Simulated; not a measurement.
All-electron atom: Ra LXXXI in [He] 2s2 2p4.

All-electron calculation, Dirac Kohn-Sham, BLYP, spin-unpolarised, spherical densities, finite nucleus; open shells fill j = l - 1/2 first; Fermi nuclear charge, rms radius 5.7211 fm. Program: a radial shooting solver on a logarithmic mesh with Libxc functionals.

Energy parts (hartree):
part                       energy
total                 -14685.1466
kinetic                18866.3972
electron-nucleus      -34119.4182
Hartree                  714.4960
exchange-correlation    -146.6217

Orbitals (lengths in bohr, moments of r in powers of bohr; <r^-3> diverges for s and p1/2; r(90%) holds 90 % of the orbital's charge):
orbital  occ.  eigenvalue (hartree)  <r^-3>  r(90%)
1s1/2       2             -4150.889       -  0.0268
2s1/2       2             -1003.359       -  0.0930
2p1/2       2             -985.6378       -  0.0805
2p3/2       2             -866.1869   31960  0.0923

The highest occupied level is 2p3/2 at -23570 eV. The density falls to 0.001 e/bohr^3 at r = 0.26 bohr. The electron density at the nucleus is 4.268e+06 e/bohr^3. For comparison, the ionisation energy in NIST's Atomic Spectra Database is 23750 eV (theoretical). In exact Kohn-Sham theory the highest level is minus the ionisation energy, but local and semilocal functionals leave it too shallow, through self-interaction and a potential that decays too fast; potentials with the right tail come closer. Summed over all electrons, <r^2> = 0.02268 bohr^2, which gives a Langevin (diamagnetic) susceptibility term of -0.018 x 10^-6 cm^3/mol.

Beside tabulated values, note that spin-unpolarised runs miss the spin-polarisation part of the exchange energy of open shells.

Timing: the run behind this took 0.03 s (wall time) on one thread (processor not recorded).
